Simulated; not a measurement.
Reaction (ligand exchange at a B–C bond): `CBCBC` + `C[SeH]` → `CB[Se]C` + `CBC`

Isolated molecules relaxed with PBE0-D4/def2-TZVP; ΔE leaves out vibrations. CBS: MP2 limit from def2 TZ/QZ plus the TZ coupled-cluster correction, frozen cores. Functionals use def2-TZVPP. For Se outer-core shells are correlated without core-valence functions, which leaves a few kJ/mol of doubt a bond. Scalar relativity is left out up to krypton. One conformer a species, not always the lowest.

`CBCBC`:

Z-matrix (Å, degrees):
```
C
B 1 1.558
H 1 1.092 2 115.3
H 1 1.099 2 108.2 3 121.2
H 1 1.096 2 111.0 3 -124.7
C 2 1.562 1 123.1 3 -4.7
H 2 1.203 1 118.2 3 174.2
B 6 1.562 2 105.9 1 82.8
H 6 1.093 2 111.8 1 -155.8
H 6 1.097 2 107.7 1 -32.2
C 8 1.557 6 123.5 2 102.1
H 8 1.203 6 118.2 2 -77.4
H 11 1.092 8 115.2 6 -8.9
H 11 1.100 8 107.4 6 111.0
H 11 1.095 8 111.9 6 -134.8
```

`C[SeH]`:

```xyz
6

C     0.071   -0.333   -0.427
Se   -0.285    1.374    0.443
H     1.059   -0.700   -0.158
H     0.039   -0.136   -1.498
H    -0.696   -1.060   -0.172
H    -0.188    0.854    1.812
```

`CB[Se]C`:

Z-matrix (Å, degrees):
```
C
B 1 1.559
H 1 1.096 2 109.5
H 1 1.096 2 109.6 3 115.1
H 1 1.092 2 115.3 3 -122.4
Se 2 1.904 1 120.6 3 122.3
H 2 1.198 1 122.2 3 -57.7
C 6 1.950 2 102.2 1 -180.0
H 8 1.088 6 108.9 2 120.3
H 8 1.088 6 108.7 2 0.1
H 8 1.088 6 108.9 2 -120.0
```

`CBC`:

Cartesian coordinates in Å:
```
C 0.749 1.154 0.125
B 0.419 -0.368 0.120
C -0.994 -0.939 -0.197
H 1.273 1.345 -0.825
H 1.458 1.447 0.903
H -0.120 1.816 0.145
H 1.304 -1.144 0.376
H -0.975 -1.879 -0.754
H -1.681 -0.237 -0.675
H -1.433 -1.196 0.782
```

| species | PBE energy (Eh) |
| --- | --- |
| `CBCBC` | -169.82401 |
| `C[SeH]` | -2441.65348 |
| `CB[Se]C` | -2506.36692 |
| `CBC` | -105.14054 |

Task: Work out ΔE.

Result: ΔE = (-2506.36692) + (-105.14054) − (-169.82401) − (-2441.65348) = -0.02997 Eh = -78.7 kJ/mol. CCSD(T)/CBS gives -78.2 kJ/mol.

Largest T1 diagnostic among the species: 0.012.

In def2-TZVPP, CCSD(T) changes the Hartree–Fock value by −7.6 kJ/mol (the triples alone add −2.3 kJ/mol) and MP2 changes it by −11.3 kJ/mol. At CCSD(T), def2-SVP lies +4.7 kJ/mol from the extrapolated value and def2-TZVPP +0.9 kJ/mol.

Wall-clock times of runs on species here (6 to 15 atoms): PBE0-D4/def2-TZVPP single point (4 runs), 1.5 to 3 s each; CCSD(T)/def2-SVP single point (4 runs), 1.3 to 5.5 s each; PBE0-D4/def2-TZVP relaxation (4 runs), 9.5 to 50 s each; CCSD(T)/def2-TZVPP single point (4 runs), 17 s to 2.4 min each; PBE0-D4/def2-TZVP vibrational analysis (4 runs), 43 s to 2 min each. They ran on 2 to 4 threads of Intel Xeon 6975P-C or Intel Xeon Platinum 8375C (where recorded). Some hosts were shared, and the program was a development build.
